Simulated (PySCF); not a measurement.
# CH6GeO3

CH6GeO3 is a small molecule, neutral, singlet. The structure, one conformer, was relaxed in the gas phase by PBE0-D3(BJ)/def2-SVP. No frequency run checks that it is a minimum.

SMILES: [CH3][Ge]([OH])([OH])[OH]

Coordinates in Å:
```
O1      0.153   -1.812   -0.552
Ge2    -0.108   -0.070   -0.349
O3      0.863    0.731   -1.600
O4     -1.813    0.263   -0.713
C5      0.349    0.518    1.419
H6      0.676   -1.985   -1.343
H7      0.297    1.190   -2.232
H8     -2.241   -0.516   -1.086
H9     -0.102    1.501    1.612
H10     1.441    0.595    1.514
H11    -0.028   -0.204    2.156
```

Shieldings: GIAO PBE0/pcSseg-2. Shifts are against computed references at the same level: C TMS (σ 184.1 ppm), H TMS (σ 31.24 ppm). Core levels by delta-SCF with SCAN, pcX-2 on the ionised atom and pcseg-1 elsewhere, spin-free X2C; from the vacuum level, for chosen atoms.

Give the NMR and core-level values of the distinct atoms.


```csv
atoms,bonded to,σ (ppm),δ (ppm),core level (eV)
O1 O3 O4,1 Ge + 1 H,269.7,-,1s 538.12
Ge2,1 C + 3 O,1274.5,-,-
C5,1 Ge + 3 H,187.5,-3.4,1s 290.79
H6,1 O,30.21,1.04,-
H7,1 O,30.23,1.01,-
H8,1 O,30.22,1.02,-
H9 H10 H11,1 C,30.71,0.53,-
```

Values are those of this one static structure, with the three H of a rotating XH3 group averaged; atoms that internal rotation interchanges would show their mean in an NMR spectrum.

By CAM-B3LYP/def2-SVPD (TDDFT singlets, Tamm-Dancoff triplets, ionisation by delta-SCF), where does absorption start, and what does vertical ionisation take?

The lowest singlet lies at 7.37 eV (f 0.134), the lowest triplet at 6.93 eV; vertical ionisation takes 11.07 eV.

Shieldings and excitations lack spin-orbit coupling, which matters at and next to atoms heavier than Zn.

The 3 runs behind this took 2.8 min in all, one thread each of Intel Xeon 6975P-C on a shared host, launched as `OMP_NUM_THREADS=1 python cluster_run.py task.json out`.
